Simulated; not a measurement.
Reactions of C4H8Sn, SMILES `C=[CH][SnH2][CH]=C`.

Gas-phase electronic energies from the program, PBE0-D4/def2-TZVP geometries. CBS: MP2 limit from def2 TZ/QZ plus the TZ coupled-cluster correction, frozen cores. This one scheme is used for every species, atoms too. Functionals use def2-TZVPP. No spin–orbit coupling; open shells (•) take unrestricted orbitals. Spin–orbit coupling would lower the free atoms: a little for C; strongly for Sn. Elements past krypton have def2 core potentials. Bonds to Ga, Sn are less sure, by a few kJ/mol each and by 10 to 20 or more in all where they break to atoms, as the def2 sets lack core-valence functions. Scalar relativity is left out up to krypton. One conformer a species, not always the lowest.

```tsv
reaction	CCSD(T)/CBS(def2) (eV)
`C=[CH][SnH2][CH]=C` + `[OH][AlH2]` → `C=C[O][AlH2]` + `C=[CH][SnH3]`	0.56
`C=[CH][SnH2][CH]=C` + `C[SiH](F)[SiH2]F` → `C=[CH][SnH2][CH3]` + `C=C[SiH](F)[SiH2]F`	-0.01
`C=[CH][SnH2][CH]=C` + CH₄ → `C=[CH][SnH2][CH3]` + `C=C`	?
`C=[CH][SnH2][CH]=C` → 4 C• + 8 H• + Sn•	?
`C=[CH][SnH2][CH]=C` + `[NH2][GaH2]` → `C=C[NH][GaH2]` + `C=[CH][SnH3]`	0.24
`C=[CH][SnH2][CH]=C` + `[SiH3]CS` → `C=CSC[SiH3]` + `C=[CH][SnH3]`	0.20
`C=[CH][SnH2][CH]=C` + H₂ → `C=[CH][SnH3]` + `C=C`	-0.32
`C=[CH][SnH2][CH]=C` + `FCCl` → `C=[CH][SnH2][F]` + `C=CCCl`	-1.40
```

(1) Fill in the missing values. (Best estimate.)

Largest T1 diagnostic: 0.014, for `C=C[NH][GaH2]`.

Answers

(1) The calculation gave: `C=[CH][SnH2][CH]=C` + CH₄ → `C=[CH][SnH2][CH3]` + `C=C`: +0.05 eV; `C=[CH][SnH2][CH]=C` → 4 C• + 8 H• + Sn•: +50.06 eV.

Wall times of runs on species here (2 to 13 atoms): PBE0-D4/def2-TZVPP single point (17 runs), 0.05 to 4.6 s each on 2 to 4 threads, plus one NVIDIA H100 GPU for one of the runs; PBE0-D4/def2-TZVP vibrational analysis (14 runs), 0.15 s to 2.2 min each on 2 to 4 threads. They ran on various AMD EPYC, Arm Neoverse and Intel Xeon processors (where recorded). Some hosts and some GPUs were shared, and the program was a development build.
